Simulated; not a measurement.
Reactions of `CN(C)[CH2][AlH2]`.

Gas-phase electronic energies from the program, PBE0-D4/def2-TZVP geometries. CBS: MP2 limit from def2 TZ/QZ plus the TZ coupled-cluster correction, frozen cores. This one scheme is used for every species. Functionals use def2-TZVPP. One conformer a species, not always the lowest. Close contacts that the SMILES don't draw, and that count in the energies: Al···S 2.51 Å in `N=CS[CH2][AlH2]`.

```tsv
reaction	B2PLYP (kcal/mol)	PBE0-D4 (kcal/mol)
`CN(C)[CH2][AlH2]` + CH₄ → `CCN(C)C` + `[AlH3]`	7.3	7.6
`CN(C)[CH2][AlH2]` + `N=CS` → `N=CS[CH2][AlH2]` + `CNC`	-10.3	-11.6
`CN(C)[CH2][AlH2]` + `C=C=N` → `C=C=[N][AlH2]` + `CN(C)C`	-36.1	-33.1
`CN(C)[CH2][AlH2]` + `NC(O)=S` → `NC(=S)[O][AlH2]` + `CN(C)C`	-31.9	-28.4
`CN(C)[CH2][AlH2]` + `C[SiH](N)Cl` → `C[SiH](Cl)[NH][AlH2]` + `CN(C)C`	-30.9	-28.6
`CN(C)[CH2][AlH2]` + H–F → `F[CH2][AlH2]` + `CNC`	7.9	10.2
`CN(C)[CH2][AlH2]` + `N[SiH2][SiH3]` → `[AlH2][NH][SiH2][SiH3]` + `CN(C)C`	-31.7	-29.5
`CN(C)[CH2][AlH2]` + `O[SiH2]S` → `[AlH2][O][SiH2]S` + `CN(C)C`	-45.1	-41.4
`CN(C)[CH2][AlH2]` + `CBOC` → `CO[B](C)[AlH2]` + `CN(C)C`	7.0	5.2
```

Question: Give the CCSD(T)/CBS values in the same order. (Best estimate.)

Answer: Computed: 7.0, -10.8, -33.7, -30.8, -30.3, 12.0, -31.0, -43.8, 6.8 kcal/mol.

Largest T1 diagnostic: 0.017, for `NC(=S)[O][AlH2]`.

Wall times of runs on species here (2 to 16 atoms): PBE0-D4/def2-TZVPP single point (22 runs), 0.15 to 9 s each on 2 to 4 threads; PBE0-D4/def2-TZVP vibrational analysis (15 runs), 1.2 s to 5.3 min each on 2 to 4 threads, plus one NVIDIA H100 GPU for 2 of the runs. They ran on various AMD EPYC, Arm Neoverse and Intel Xeon processors (where recorded). Some hosts and some GPUs were shared, and the program was a development build.
